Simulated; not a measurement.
The numbers below are computed, except where a source is named.
Task: Cf2+, 96 electrons, occupied as [Rn] 5f9 7f1 (not the ground configuration). Code: a radial shooting solver on a logarithmic mesh with Libxc functionals. Model: Dirac Kohn-Sham, LDA (Slater exchange, Perdew-Wang correlation), spin-unpolarised, spherical densities, finite nucleus; open shells are shared between the two j in proportion to 2j + 1; Fermi nuclear charge, rms radius 5.84 fm (estimated from 0.836 A^(1/3) + 0.57 fm). Some entries of the table are withheld. Estimate them.

orbital,occ.,eigenvalue (eV),<r^2> (bohr^2)
1s1/2,2,-135036.4,0.0002184
2s1/2,2,-25868.45,0.003181
2p1/2,2,-25043.11,0.002153
2p3/2,4,-19782.83,0.003310
3s1/2,2,-6678.810,0.02063
3p1/2,2,-6292.600,0.01837
3p3/2,4,-5060.741,0.02441
3d3/2,4,-4446.329,(1)
3d5/2,6,-4205.786,(2)
4s1/2,2,-1780.537,(3)
4p1/2,2,-1601.369,0.09325
4p3/2,4,-1269.808,0.1194
4d3/2,4,-984.5072,0.1168
4d5/2,6,-924.9764,0.1248
4f5/2,6,-548.7249,0.1142
4f7/2,8,-532.4042,0.1180
5s1/2,2,-426.0633,0.3890
5p1/2,2,-352.6774,0.4157
5p3/2,4,-267.7750,0.5331
5d3/2,4,-159.8270,0.6501
5d5/2,6,-147.1810,0.6988
6s1/2,2,-81.0730,(4)
6p1/2,2,-58.9752,2.287
6p3/2,4,-45.0391,3.125
5f5/2,3.85714,-30.4319,1.497
5f7/2,5.14286,-28.6877,1.590
7f5/2,0.428571,-4.3363,113.7
7f7/2,0.571429,-4.3116,114.5

Result: 
(1) 3d3/2 <r^2> (bohr^2): 0.01816
(2) 3d5/2 <r^2> (bohr^2): 0.01975
(3) 4s1/2 <r^2> (bohr^2): 0.09442
(4) 6s1/2 <r^2> (bohr^2): 1.860

The calculation behind this took 0.29 s of wall time on one thread (processor not recorded).
